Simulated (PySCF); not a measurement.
Someone meant to run PBE/STO-3G in PySCF on C4H9NO, charge -1, doublet, at a GFN2-xTB geometry (a state made from the parent by changing its charge; the spin is typed, not shown lowest) (in this run its highest filled SCF level lies above zero, so its values depend strongly on the basis, on diffuse functions most of all).

PySCF was given this input:
```python
from pyscf import gto, scf, dft

mol = gto.Mole()
mol.atom = '''
    C    -1.328049    0.286547   -0.997394
    N    -0.547166    0.483784    0.214358
    C    -1.273710   -0.027654    1.354595
    C     0.786134   -0.174159    0.135775
    C     1.785284    0.758360   -0.530037
    O     0.853732   -1.463582   -0.026328
    H    -2.295081    0.805762   -0.921125
    H    -0.773652    0.705456   -1.837551
    H    -1.520227   -0.779714   -1.204859
    H    -0.693187    0.178023    2.255152
    H    -1.441276   -1.116747    1.296967
    H    -2.249950    0.470507    1.436966
    H     2.796625    0.382958   -0.361756
    H     1.657612    0.856157   -1.627771
    H     1.701478    1.761201   -0.103538
'''
mol.basis = 'sto-3g'
mol.charge = -1
mol.spin = 1
mol.verbose = 3
mol.build()

mf = dft.UKS(mol)
mf0 = mf
mf = mf0.density_fit(auxbasis='def2-universal-jkfit')
mf0.xc = 'pbe'
mf.kernel()
```

It wrote (shortened):

```
converged SCF energy = -281.443880132825  <S^2> = 0.75065064  2S+1 = 2.0006505
```

Task: Diagnose this run.

Result: xc was set on the first object after density_fit() had made a second one. The run ends without an error, but with the wrong result: -281.44388 Eh against -283.57861 Eh for the correct input (2.13 Eh). Signs: functional in use LDA,VWN in place of pbe. Mend: set xc on the object that is run, either ahead of density_fit() or with density fitting left out, as in the correct input here:
```diff
 mf = dft.UKS(mol)
-mf0 = mf
-mf = mf0.density_fit(auxbasis='def2-universal-jkfit')
-mf0.xc = 'pbe'
+mf.xc = 'pbe'
 mf.kernel()
```
